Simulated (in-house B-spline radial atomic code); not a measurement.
RPA and G0W0 on wB97X: Cn II (Cn+)

Configuration [Rn] 5f14 6d10 7s1, highest spin, mean-field start wB97X. Computed with a B-spline radial code for spherical atoms: all electrons, scalar-relativistic (spin-free one-electron X2C), finite nucleus, each spin shell either full or empty, empty states to l = 9 with an (l + 1/2)⁻⁴ tail; G0W0 by contour deformation at full frequency.

The configuration is carried over from the isoelectronic series.

Without the two-electron picture change, the correlation of inner shells comes somewhat too large for so heavy an element.

RPA overbinds a lone outer s electron by self-correlation, and G0W0 tends to as well.

Command:
```bash
python run_gw.py task.json out
```
Settings (radii: box in bohr, nucleus in fm):
```
Z                        112
electrons                111
configuration            [Rn] 5f14 6d10 7s1
hamiltonian              x2c
method                   wb97x
lmax                     9
rms_radius               6.07159
spin_polarised           True
box_radius               23.78
intervals                69
```

Time taken, with all properties: 31 s on 1 thread of Arm Neoverse N1 (shared host).

Energies (hartree):

```csv
term,value
mean-field total,-47028.18823
Hartree-Fock functional on these orbitals,-47009.48028
direct second order,-12.078
second-order exchange,2.8923
SOSEX correction,2.7479
```

Question: What is the RPA correlation energy, and what remains with SOSEX?

Answer: RPA gives -10.704 hartree (-2.62 eV per electron); RPA + SOSEX gives -7.9566, and the second-order doubles -9.1855 hartree (no singles). SOSEX takes back 26 % of the RPA value.

Quasi-particle levels (eV):

```
  level  occupied  mean field  Σx - vxc     Σc  QP weight     G0W0
6d down       yes     -20.790     -1.32      ?          ?        ?
  7s up       yes     -20.943     -0.33  -1.27      0.922  -22.542
  6d up       yes     -21.182     -1.76  -0.27      0.914  -23.215
7s down        no     -13.263      2.31  -2.46      0.948  -13.412
```

G0W0 = mean field + (Σx - vxc) + Σc, with Σc (partial-wave tail included) taken at the quasi-particle energy. Only the outer levels were computed. Levels of low weight are left out.

Question: Where does G0W0 put 6d down?

Answer: At -22.651 eV, with Σc = -0.54 eV and a quasi-particle weight of 0.923.
